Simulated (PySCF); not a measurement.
**Computed structure and properties of [Tm(NCS)2]+**

System: [Tm(NCS)2]+ (singlet in the valence; each metal's 4f electrons, 12 of them, lie in its core potential, out of spins and levels); start: template (C2v). Method: PySCF 2.14.0, RKS PBE0, Tm lcecp-1-SVP with ECP58, N def2-SVP, C def2-SVP, S def2-SVP; non-relativistic Hamiltonian with scalar-relativistic core potentials where named; density fitting; no spin-orbit coupling.

Input of the relaxation:

```python
mol = gto.M(atom='''
Tm     0.00000     0.00000    -0.67958
N      2.09670    -0.00000     0.25872
C      3.18290    -0.00000     0.74482
S      4.65240    -0.00000     1.40252
N     -2.09670     0.00000     0.25872
C     -3.18290     0.00000     0.74482
S     -4.65240     0.00000     1.40252''',
    basis={'Tm': 'lcecp-1-SVP', 'N': 'def2-SVP', 'C': 'def2-SVP', 'S': 'def2-SVP'},
    ecp={'Tm': 'lcecp-1-SVP'},
    charge=1, spin=0)
mf = dft.RKS(mol, xc='PBE0')
mf.grids.atom_grid = (50, 194)  # f atoms: unpruned, at least (60, 302)
mf = mf.density_fit()  # fitting sets: Tm AutoAux, N def2-universal-JKFIT, C def2-universal-JKFIT, S def2-universal-JKFIT
mf.conv_tol = 1e-08; mf.max_cycle = 55
mf.kernel(dm0)  # dm0: converged density of the start geometry
# quasi-Newton relaxation in Cartesian coordinates to a largest gradient under 0.00045 Eh/bohr, steps kept in the point group
```

Run from Python with OMP_NUM_THREADS=2; the lines above give its settings. Where DIIS fails, smearing, a level shift and second-order steps follow.
It took 94 s on 2 threads of Intel(R) Xeon(R) Platinum 8488C (Sapphire Rapids), on a shared host, from the converged density of the start.

Course of the relaxation:

| step | energy above end (eV) | largest force component within the symmetry (eV/Å) |
| --- | --- | --- |
| 0 | 1.1914 | 4.748 |
| 1 | 0.4966 | 2.026 |
| 2 | 0.1543 | 1.321 |
| 3 | 0.1181 | 0.350 |
| 4 | 0.0920 | 0.429 |
| 5 | 0.0431 | 0.566 |
| 6 | 0.0234 | 0.261 |
| 7 | 0.0180 | 0.182 |
| 10 | 0.0057 | 0.251 |
| 11 | 0.0025 | 0.285 |
| 12 | 0.0014 | 0.195 |
| 13 | 0.0002 | 0.023 |
| 14 | 0.0000 | 0.019 |
| 15 | 0.0000 | 0.009 |
(The steps between are left out.)

Relaxed geometry (C2v):

```xyz
7

Tm    0.0000    0.0000   -1.1117
N     1.7043    0.0000    0.0136
C     2.6335    0.0000    0.8062
S     3.8253    0.0000    1.8022
N    -1.7043    0.0000    0.0136
C    -2.6335    0.0000    0.8062
S    -3.8253    0.0000    1.8022
```

```tsv
contact	Å
Tm1–N2 (NCS)	2.042
Tm1–N5 (NCS)	2.042
```

On the finer grid (75, 302):

The HOMO is -11.10 eV, the LUMO is -7.44 eV and the dipole about the centre of mass is 6.34 D. The set of Mulliken populations of Tm1 outside the core potential is s 2.21, p 6.19, d 1.15, f 0.04. The D3(BJ) dispersion energy (not in the energies) is -0.195 eV.

```csv
atom,Mulliken (e),Löwdin (e),spin (e)
Tm1,1.41,1.14,0.00
N2,-0.33,-0.25,0.00
C3,0.08,-0.06,0.00
S4,0.05,0.24,0.00
N5,-0.33,-0.25,0.00
C6,0.08,-0.06,0.00
S7,0.05,0.24,0.00
```

The 4f levels lie in the core potential and are missing. Their spin isn't counted.

On the grid (50, 194), as all that follows. Harmonic modes: a minimum within the noise of the softest modes; lowest 26 cm⁻¹ (negative: unstable), highest 2060 cm⁻¹, zero-point energy 0.589 eV.

Taking off one NCS (charge -1, singlet; the rest: singlet) in vacuum, both parts rigid, costs 13.34 eV; the small basis without counterpoise inflates it. Most of it is the attraction of opposite charges; other ways to part are cheaper, and one spin state was tried for the rest.

Rigid scan of NCS along the line from its metal:

distance to N2 (Å), energy (eV) and a bar:
```
     1.74      1.473 ##########
     1.84      0.565 ####
     1.94      0.122 #
     2.04      0.000 
     2.14      0.093 #
     2.24      0.326 ##
     2.44      1.015 #######
     2.74      2.196 ###############
     3.14      3.479 ########################
     3.64      4.388 ##############################
```

One start shape was tried, so this needn't be the lowest isomer.

An lcecp potential fixes the number of 4f electrons, so in runs with it no electron can move into or out of that shell.
